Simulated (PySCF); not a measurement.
**Finite-field polarisability of Cl²⁺ (chlorine, charge +2)**

[Ne] 3s2 3p3, high-spin 4S determinant. Calculation: PySCF 2.14, in aug-cc-pV(D+d)Z (5s4p3d, 32 functions); no relativity, point nucleus. Frozen: [Ne]. Energy changes in a uniform field (μhartree):

| axis | F (au) | HF | MP2 | CCSD | CCSD(T) |
| --- | --- | --- | --- | --- | --- |
| x | 0.0058 | -101.374 | -96.584 | -95.502 | -95.640 |
| x | 0.0116 | -405.512 | -386.359 | -382.029 | -382.582 |

Problem. Derive α along x at CCSD(T) from the two fields.

Solution. With ΔE = −αF²/2 − γF⁴/24, α = −(16 ΔE(F) − ΔE(2F))/(6F²) = 5.686 bohr³.

Problem. And the mean polarisability at each level?

Solution. HF 6.027, MP2 5.742, CCSD 5.678, CCSD(T) 5.686 bohr³.
